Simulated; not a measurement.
Consider the cleavage of the Si–Al bond: `[F][Al]([SiH3])[SH]` + `C[SiH](O)O` → `C[SiH](O)O[SiH3]` + `[F][AlH][SH]`.

Computed with an electronic-structure code on PBE0-D4/def2-TZVP structures; ΔE is electronic, products minus reactants. CCSD(T)/CBS is the MP2 limit (def2-TZVPP, def2-QZVPP) plus CCSD(T) − MP2 in def2-TZVPP, frozen cores. This one scheme is used for every species. Functionals use def2-TZVPP. B3LYP here is the variant with VWN-RPA as its local correlation; programs differ in this. One conformer a species, not always the lowest.

```
             level  ΔE (kJ/mol)  difference from CCSD(T)/CBS
            PBE-D4        -67.2                         27.5
         r2SCAN-D4        -88.0                          6.7
            B2PLYP        -97.4                         -2.7
               PBE        -64.5                         30.2
            r2SCAN        -87.1                          7.6
             B3LYP        -91.9                          2.8
    MP2/def2-TZVPP       -102.1                         -7.4
   CCSD/def2-TZVPP        -97.1                         -2.4
     HF/def2-QZVPP       -123.1                        -28.4
SCS-MP2/def2-QZVPP       -108.0                        -13.3
       CCSD(T)/CBS        -94.7                            0
```

Largest T1 diagnostic among the species: 0.013.

The D4 term adds −4.0 kJ/mol with B3LYP and −2.3 kJ/mol with PBE0; it sums over pairs of atoms, weighted by their polarisabilities, and B3LYP, whose exchange is more repulsive, gets the larger term. In def2-TZVPP, CCSD(T) changes the Hartree–Fock value by +26.4 kJ/mol (the triples alone add +3.6 kJ/mol) and MP2 changes it by +17.9 kJ/mol.

CCSD(T)/CBS has its own doubt, a few kJ/mol and more with outer-core shells, so smaller differences from it don't rank the levels.

Wall times of runs on species here (5 to 13 atoms): PBE-D4/def2-TZVPP single point (4 runs), 0.95 to 2 s each on 2 threads, plus one NVIDIA H100 GPU for one of the runs; CCSD(T)/def2-QZVPP single point, 4.3 min on 2 threads. They ran on AMD EPYC 7R13 or AMD EPYC 9R45 (where recorded). Some hosts and some GPUs were shared with other jobs. The program was a development build.
